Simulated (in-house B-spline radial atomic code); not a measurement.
Inner levels of oganesson as electrons are removed. A shift is the extra binding of the orbital against the neutral atom ([Rn] 5f14 6d10 7s2 7p6). The density at the nucleus is averaged over the nuclear charge. Computed with an all-electron radial atomic-structure program (B-spline basis): Dirac-Hartree-Fock, jj configuration that fills j = l - 1/2 first, finite nuclei.

For ions that NIST doesn't list, the configuration is carried over from the isoelectronic series.

A number in brackets counts the electrons of a j subshell.

| ion | configuration | shift of 4p3/2 (eV) | shift of 4d3/2 (eV) | shift of 1s1/2 (eV) | radius of 4p3/2 (bohr) | radius of 4d3/2 (bohr) | radius of 1s1/2 (bohr) | Σ<r²> (bohr²) | change of density at nucleus (bohr⁻³) |
| --- | --- | --- | --- | --- | --- | --- | --- | --- | --- |
| Og53+ | [Kr] 4d10 4f14 5s2 5p1/2(2) 5p3/2(1) | 2028.01 | 2036.17 | 2228.49 | 0.24397 | 0.23397 | 0.0088237 | 3.0455 | 11713 |
| Og54+ | [Kr] 4d10 4f14 5s2 5p1/2(2) | ? | ? | ? | ? | ? | ? | ? | ? |
| Og55+ | [Kr] 4d10 4f14 5s2 5p1/2(1) | 2159.94 | 2169.51 | 2401.89 | 0.24338 | 0.23319 | 0.0088234 | 2.6387 | -8468.5 |
| Og56+ | [Kr] 4d10 4f14 5s2 | ? | ? | ? | ? | ? | ? | ? | ? |
| Og57+ | [Kr] 4d10 4f14 5s1 | 2300.73 | 2311.41 | 2590.11 | 0.24255 | 0.23227 | 0.0088231 | 2.2966 | -143606 |
| Og58+ | [Kr] 4d10 4f14 | 2371.33 | 2383.24 | 2682.53 | 0.2421 | 0.23185 | 0.008823 | 2.1292 | -254321 |

(1) Fill in the row of Og54+.

(2) Fill in the row of Og56+.

Answers

(1) shift of 4p3/2 (eV): 2089.8; shift of 4d3/2 (eV): 2099.49; shift of 1s1/2 (eV): 2306.27; radius of 4p3/2 (bohr): 0.24376; radius of 4d3/2 (bohr): 0.23369; radius of 1s1/2 (bohr): 0.0088236; Σ<r²> (bohr²): 2.8138; change of density at nucleus (bohr⁻³): 17399.4.

(2) shift of 4p3/2 (eV): 2230.53; shift of 4d3/2 (eV): 2239.98; shift of 1s1/2 (eV): 2498.48; radius of 4p3/2 (bohr): 0.243; radius of 4d3/2 (bohr): 0.23269; radius of 1s1/2 (bohr): 0.0088232; Σ<r²> (bohr²): 2.4663; change of density at nucleus (bohr⁻³): -34902.7.

Timing: 7 timed runs behind this took 0.6 to 3.4 s of wall time each (median 0.93 s), on one thread (processor not recorded).
